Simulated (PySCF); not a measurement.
# Computed spin Hamiltonian

Compound: C₅H₁₀ClOSi (doublet state).
Atom-mapped SMILES: `[CH2:1][C@@H:2]1[C@@H:3]([OH:4])[C@@:5]1([Cl:6])[CH2:7][SiH3:8]` (hydrogens: H9, H10 on C1; H11 on C2; H12 on C3; H13 on O4; H14, H15 on C7; H16, H17, H18 on Si8)

Geometry (GFN2-xTB, Å), atoms numbered from 1 in this order:
```xyz
18
C5H10ClOSi angstrom
C      2.2390    1.4483    0.8876
C      1.4279    0.3223    0.5775
C      0.9267    0.0505   -0.8580
O      0.8966   -1.2531   -1.3263
C     -0.0670    0.4321    0.1767
Cl    -0.7248    2.0543    0.0426
C     -1.0587   -0.5585    0.6965
Si    -2.5611   -0.7577   -0.4724
H      2.1027    2.3799    0.3745
H      2.9436    1.4032    1.6931
H      1.6339   -0.5785    1.1453
H      1.1945    0.8020   -1.5972
H      1.7782   -1.5069   -1.6237
H     -1.3881   -0.2518    1.6909
H     -0.5586   -1.5216    0.7977
H     -2.0835   -1.0883   -1.8112
H     -3.3682   -1.8481    0.0814
H     -3.3418    0.4781   -0.4867
```

The hyperfine couplings belong to this conformer and change with its torsions.

Method used: PySCF, UKS B3LYP, pcH-1 on C Cl H O Si, non-relativistic, mean-field spin-orbit, GIAO. One conformer (not necessarily the lowest) at the GFN2-xTB geometry, without solvent, vibrations or thermal averaging. Couplings are sensitive to structure, and on GFN2-xTB geometries they can be far from those on DFT ones. The SCF solution wasn't tested for stability.

- g1, g2, g3: 2.00252, 2.00300, 2.00390
- g_iso: 2.00314
- Form of g: rhombic: the two nearest values differ by 35 % of g3 − g1
- ⟨S²⟩: 0.7552 (exact 0.7500)
- α and β electrons: 40, 39
- HOMO–LUMO gap, α and β orbitals: 5.57, 5.68 eV

Isotropic coupling and dipolar principal values T1 to T3, in MHz; ρ(0) is the spin density at the nucleus:

```
atom  isotope  a_iso  of which spin–orbit     T1     T2     T3  Mulliken spin population  ρ(0) (bohr⁻³)
  C1      13C   77.3                 -0.1  -73.9  -72.8  146.7                      0.98         0.0688
  C2      13C  -40.6                  0.0   -4.0   -0.8    4.7                     -0.12        -0.0361
  C3      13C   64.7                  0.0  -10.1   -9.6   19.7                      0.09         0.0576
  O4      17O   -2.2                  0.0   -9.2    4.3    4.9                      0.02         0.0036
  C5      13C   84.0                  0.0  -10.9  -10.5   21.4                      0.10         0.0748
 Cl6     35Cl    0.1                  0.0   -1.1   -0.9    1.9                      0.01         0.0002
  C7      13C    1.2                  0.0   -1.4   -1.1    2.5                      0.00         0.0011
 Si8     29Si  -12.4                  0.0   -2.6    1.2    1.4                      0.01         0.0139
  H9       1H  -57.8                  0.0  -34.9   -0.1   35.1                     -0.04        -0.0129
 H10       1H  -58.6                  0.0  -36.1    0.3   35.8                     -0.04        -0.0131
 H11       1H    2.8                  0.0   -4.3   -2.2    6.5                      0.00         0.0006
 H12       1H   -0.8                  0.0   -5.5   -0.9    6.5                      0.00        -0.0002
 H13       1H   -0.5                  0.0   -3.4   -0.8    4.2                      0.00        -0.0001
 H14       1H    2.8                  0.0   -1.9   -1.1    3.0                      0.00         0.0006
 H15       1H    1.7                  0.0   -1.6   -1.3    2.9                      0.00         0.0004
 H16       1H   -0.5                  0.0   -0.7   -0.5    1.2                      0.00        -0.0001
 H17       1H    3.4                  0.0   -0.5   -0.3    0.9                      0.00         0.0008
 H18       1H   -0.4                  0.0   -0.6   -0.4    1.1                      0.00        -0.0001
```

The largest Mulliken spin populations are on C1 (+0.98), C2 (-0.12), C5 (+0.10) and C3 (+0.09). No atom but C1 exceeds +0.15. The angles at C1 add up to 359.8°, so it is planar; its axial dipolar tensor and the negative couplings of its protons fit spin in a p orbital normal to that plane.

Under fast tumbling the dipolar parts average out, and these isotropic splittings remain: 1 × 1H (H10, I = 1/2, 2 lines) with 2.09 mT, 1 × 1H (H9, I = 1/2, 2 lines) with 2.06 mT, 1 × 1H (H11, I = 1/2, 2 lines) with 0.10 mT, 1 × 1H (H14, I = 1/2, 2 lines) with 0.10 mT, 1 × 1H (H15, I = 1/2, 2 lines) with 0.06 mT and 3 × 1H (H16/H17/H18, I = 1/2, 4 lines) with 0.03 mT.

Nuclei that the bonding pattern makes equivalent are averaged, as if the motion that swaps them (rotation, inversion, ring flip) were fast. H9 and H10 aren't averaged: C1 is flat or nearly so (angle sum 360°), and its turn about the short C1–C2 bond (1.42 Å) is taken as slow.

The 29Si coupling of Si8 (-12.4 MHz) shows only in satellite lines or after enrichment, since that isotope makes up about 4.7 % of natural silicon.

The 13C coupling of C5 (84.0 MHz) shows only in satellite lines or after enrichment, since that isotope makes up about 1.07 % of natural carbon.

The PySCF run behind this (18 atoms in its input) took 1.8 min of wall time on one thread of Arm Neoverse V2, with a peak memory of 1.1 GiB. The host was shared with other jobs.
